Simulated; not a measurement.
Species: Mt I. Configuration: [Hg] 5f14 6p5.5 6d7 7s2 7d0.5 (fractional occupations, a model configuration). Method: Dirac Kohn-Sham, revPBE, spin-unpolarised, spherical densities, finite nucleus; open shells fill j = l - 1/2 first; Fermi nuclear charge, rms radius 6.02 fm (estimated from 0.836 A^(1/3) + 0.57 fm); computed with a radial shooting solver on a logarithmic mesh with Libxc functionals.

Spin-orbit splittings of the eigenvalues, e(l+1/2) - e(l-1/2), with zeta = 2 splitting/(2l+1) and mean radii in bohr:

shell  occ.  splitting (eV)  zeta (eV)  <r> j=l-1/2  <r> j=l+1/2
2p        6            9296       6197      0.03319      0.04605
3p        6            2233       1489       0.1038       0.1267
3d       10           394.8      157.9       0.1082       0.1145
4p        6           628.9      419.2       0.2364       0.2786
4d       10           104.5      41.82       0.2703       0.2818
4f       14           30.39      8.683       0.2615       0.2669
5p        6           175.5      117.0       0.4885       0.5731
5d       10           25.24      10.10       0.6108       0.6371
5f       14           4.921      1.406       0.7669       0.7863
6p      5.5           33.62      22.41        1.079        1.324
6d        7           2.347     0.9389        1.833        1.986

Empty levels of this run are not shown, since the potential may be unsettled where no density lies.

The calculation behind this took 0.31 s of wall time on one thread (processor not recorded).
